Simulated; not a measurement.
Results of a calculation; reference values are marked as such.
All-electron atom: Co3+ in [Ne] 3s1 3p6 3d6 4s1 (not the ground configuration). Code: a radial shooting solver on a logarithmic mesh with Libxc functionals. Model: scalar-relativistic Kohn-Sham, PBE, spin-polarised, spherical densities, point nucleus; open shells are filled with parallel spins first.

Local quantities along the radius. ELF = 1/(1 + alpha^2) is the electron localisation function; alpha = (tau - tau_W)/tau_unif compares the Pauli kinetic energy density with that of the uniform gas (summed over spins); -r V(r) is the screened charge that the Kohn-Sham potential of spin up presents (atomic units); 4 pi r^2 rho is in e/bohr; r v_xc is r times the local exchange-correlation potential of spin up (hartree bohr). tau is taken from the large components.

r (bohr),ELF,alpha,-r V(r),4 pi r^2 rho,r v_xc
0.003556,1.000,0.01773,26.69,1.932,-0.1174
0.00463,1.000,0.01888,26.58,3.060,-0.1391
0.006029,1.000,0.02071,26.44,4.761,-0.1663
0.007788,0.999,0.02343,26.26,7.152,-0.1985
0.01014,0.999,0.02779,26.03,10.57,-0.2384
0.0131,0.999,0.03457,25.74,14.90,-0.2833
0.01706,0.998,0.04641,25.36,20.22,-0.3350
0.02204,0.996,0.06724,24.89,25.62,-0.3881
0.02869,0.988,0.1099,24.30,30.28,-0.4413
0.03736,0.960,0.2043,23.57,32.55,-0.4862
0.04826,0.850,0.4195,22.71,31.58,-0.5155
0.06284,0.548,0.9089,21.66,28.24,-0.5301
0.08118,0.305,1.509,20.46,25.74,-0.5361
0.1057,0.343,1.384,19.07,27.39,-0.5943
0.1365,0.603,0.8121,17.62,32.79,-0.7332
0.1778,0.792,0.5130,15.96,36.45,-0.8489
0.2315,0.790,0.5163,14.18,32.00,-0.8813
0.2991,0.502,0.9967,12.40,21.93,-0.8290
0.3894,0.204,1.976,10.55,14.98,-0.7702
0.503,0.413,1.192,8.962,15.72,-0.9755
0.655,0.717,0.6276,7.356,17.60,-1.139
0.8461,0.735,0.6002,5.997,14.29,-1.156
1.102,0.550,0.9046,4.948,7.880,-1.026
1.435,0.269,1.650,4.270,3.301,-0.8475
1.853,0.224,1.863,3.906,1.398,-0.7321
2.413,0.442,1.123,3.655,0.5824,-0.6024
3.117,0.672,0.6982,3.493,0.1772,-0.4826
4.059,0.710,0.6393,3.399,0.02626,-0.3977
5.243,0.479,1.044,3.193,0.001600,-0.1927

On this mesh the ELF has minima near r = 0.093, 0.39, 1.6 bohr, which separate the shells, and maxima near 0.20 (0.81), 0.74 (0.75), 3.6 (0.72).

Self-consistent cycle (total energy in hartree, residual of the potential): 1: -1383.615520, 6e+00; 2: -1386.155252, 3e+00; 3: -1387.088233, 3e-01; 4: -1387.094106, 3e-01; 5: -1387.110382, 1e-02; 6: -1387.110440, 7e-04; 7: -1387.110439, 2e-04; 8: -1387.110438, 8e-05; 9: -1387.110438, 3e-05; 10: -1387.110438, 2e-05; 11: -1387.110438, 6e-06; 12: -1387.110438, 4e-07; 13: -1387.110438, 3e-09.

The calculation behind this took 0.2 s of wall time on one thread of Arm Neoverse N1. The host was shared with other jobs, which can slow a run.
